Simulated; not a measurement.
Reactions of BH7O2Si2 (`OBO[SiH2][SiH3]`).

Program: an electronic-structure code. Geometries: PBE0-D4/def2-TZVP. ΔE: electronic, gas phase. CCSD(T)/CBS adds triple-zeta CCSD(T) − MP2 to the extrapolated MP2 energy (def2 sets, frozen cores). This one scheme is used for every species. Elements past krypton have def2 core potentials. For Sb, Te outer-core shells are correlated without core-valence functions, which leaves a few kJ/mol of doubt a bond. One conformer a species, not always the lowest.

(1) Order these by ΔE at CCSD(T)/CBS, lowest first. (Estimate.)
A. `OBO[SiH2][SiH3]` + CH₃OH → `CO[SiH2][SiH3]` + `OBO`
B. `OBO[SiH2][SiH3]` + disilane → `[SiH3][SiH2][SiH2][SiH3]` + `OBO`
C. `OBO[SiH2][SiH3]` + `BC=C` → `BC(=C)[SiH2][SiH3]` + `OBO`
D. `OBO[SiH2][SiH3]` + H₂Te → `OB[TeH]` + `O[SiH2][SiH3]`
E. `OBO[SiH2][SiH3]` + `BC=C` → `BC(=C)BO` + `O[SiH2][SiH3]`
F. `OBO[SiH2][SiH3]` + `O[SiH2]S` → `[SiH3][SiH2]O[SiH2]S` + `OBO`
G. `OBO[SiH2][SiH3]` + `C=C(N)S` → `C=C(N)SBO` + `O[SiH2][SiH3]`
H. `OBO[SiH2][SiH3]` + stibine → `O[BH][SbH2]` + `O[SiH2][SiH3]`

Largest T1 diagnostic: 0.015, for `O[BH][SbH2]`.

Results:

(1) F (-0.17 eV), A (-0.01 eV), G (+0.49 eV), B (+0.67 eV), C (+0.84 eV), D (+0.94 eV), E (+1.26 eV), H (+1.42 eV).

Wall times of runs on species here (3 to 14 atoms): PBE0-D4/def2-TZVP relaxation (18 runs), 1.4 to 80 s each; PBE0-D4/def2-TZVP vibrational analysis (14 runs), 1.5 s to 3.4 min each. They ran on 2 to 4 threads of various AMD EPYC, Arm Neoverse and Intel Xeon processors (where recorded). Some hosts were shared, and the program was a development build.
